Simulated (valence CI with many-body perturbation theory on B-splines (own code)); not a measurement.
Ra XVIII: magnetic and hyperfine properties of the levels

Calculated by valence CI with perturbative core correlation (CI+MBPT): three valence electrons over a frozen Dirac-Fock core [Xe] 4f14, a basis of 9 s, 9 p, 10 d, 8 f, 5 g, 3 h, 1 i functions for each j, with the one-electron correlation potential Σ1, the two-electron term Σ2, the three-electron term Σ3, Breit, model QED; selected CI, second order for the rest (own B-spline code, finite nucleus).

No measured levels were compared; by estimate terms of the open shell hold to 2 to 4 % of their energy, and close levels can change places. The list stops below the first excitations out of the core. Only levels of the ground parity were solved; by the run's estimate the other parity begins above the list, which can be wrong where configurations are misplaced.

A/g_I is the dipole constant over the nuclear g factor μ/I (μ in nuclear magnetons, uniformly magnetised nucleus), B/Q the quadrupole constant per barn. Both hold the static response of the core; the bare values leave it out. Large factors of s and p1/2 electrons are usually good to 5 to 10 %; those of open d and f shells near neutrality can be off by tens of per cent, and small factors of p3/2, d and f electrons come from cancelling terms and can be off by a factor of two or in sign, in half-filled shells by more. B is blank for J = 1/2, where it vanishes, and for nearly pure S terms. Energies count from the lowest level.

Levels are named by their leading jj configuration (3d3/2^4 stands for four electrons in 3d with j = 3/2), which in mixed levels can hold well under half, so a name can repeat and another be missing. Letters in brackets count levels of one name in rising energy.

```csv
Level,E (cm⁻¹),g,A/g_I (MHz),A/g_I bare,B/Q (MHz/b),B/Q bare
(5d3/2^3) J=3/2,0.0,0.660,9970,8810,-5830,-5290
(5d3/2^2 5d5/2) J=5/2 [a],45699,1.051,4660,4940,-3280,-3020
(5d3/2^2 5d5/2) J=3/2,55902,1.233,2830,3910,-1650,-1490
(5d3/2^2 5d5/2) J=7/2,60500,1.074,4800,5240,1450,1190
(5d3/2^2 5d5/2) J=9/2,62712,1.064,5090,5530,6200,5390
(5d3/2^2 5d5/2) J=1/2,63393,1.896,-7520,-4240,,
(5d3/2^2 5d5/2) J=5/2 [b],93217,1.358,1160,2710,8730,7720
(5d3/2 5d5/2^2) J=7/2 [a],106710,1.087,3830,4170,-11.4,-15.3
(5d3/2 5d5/2^2) J=9/2,112760,1.141,3550,4180,1970,1650
(5d3/2 5d5/2^2) J=3/2 [a],119920,1.143,3920,4640,-6210,-5550
(5d3/2 5d5/2^2) J=1/2,123940,1.438,-2970,-1680,,
(5d3/2 5d5/2^2) J=11/2,127980,1.090,4300,4750,13300,11900
(5d3/2 5d5/2^2) J=5/2 [a],129060,1.201,1260,1860,8980,8060
(5d3/2 5d5/2^2) J=5/2 [b],138000,1.108,4420,5000,-2990,-2700
(5d3/2 5d5/2^2) J=7/2 [b],141340,1.106,4310,4860,2910,2670
(5d3/2 5d5/2^2) J=3/2 [b],166020,1.010,6520,6870,6390,5740
(5d5/2^3) J=9/2,172560,1.145,2920,3450,1600,1460
(5d5/2^3) J=3/2,195460,1.014,4600,4640,2590,2340
(5d5/2^3) J=5/2,210360,1.161,2830,3450,1590,1460
```

The run behind this took 92 s on one thread of Arm Neoverse V1. The host was shared, so the time is rough.
